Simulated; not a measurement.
Isomers of C4H9B, relaxed with PBE0-D4/def2-TZVP; electronic energies, one conformer each and not always the lowest. Functionals use def2-TZVPP; CBS adds triple-zeta CCSD(T) − MP2 to the MP2 limit of def2-TZVPP and def2-QZVPP.

Order them by energy at frozen-core CCSD(T)/CBS, lowest first. (Best estimate.)
A. `C=C(C)BC`
B. `BC(=C)CC`
C. `B/C=C/CC`
D. `CCB1CC1`

A (0.0 kcal/mol), C (9.7 kcal/mol), B (12.1 kcal/mol), D (16.8 kcal/mol).

How do PBE0-D4, HF/CBS(def2), r2SCAN-D4, B3LYP place them (kcal/mol, against `C=C(C)BC`)? (An estimate is asked.)

The program gave:
| isomer | PBE0-D4 | HF/CBS(def2) | r2SCAN-D4 | B3LYP |
| --- | --- | --- | --- | --- |
| `B/C=C/CC` | 10.0 | 7.1 | 10.3 | 9.1 |
| `BC(=C)CC` | 13.2 | 11.0 | 13.7 | 13.0 |
| `CCB1CC1` | 12.1 | 19.8 | 13.7 | 16.9 |

B3LYP here is the variant with VWN-RPA as its local correlation; programs differ in this.

Wall times of runs on species here: CCSD(T)/def2-TZVPP single point (4 runs), 51 s to 3.5 min each. They ran on 4 threads of various AMD EPYC and Arm Neoverse processors. Shared hosts; development build.
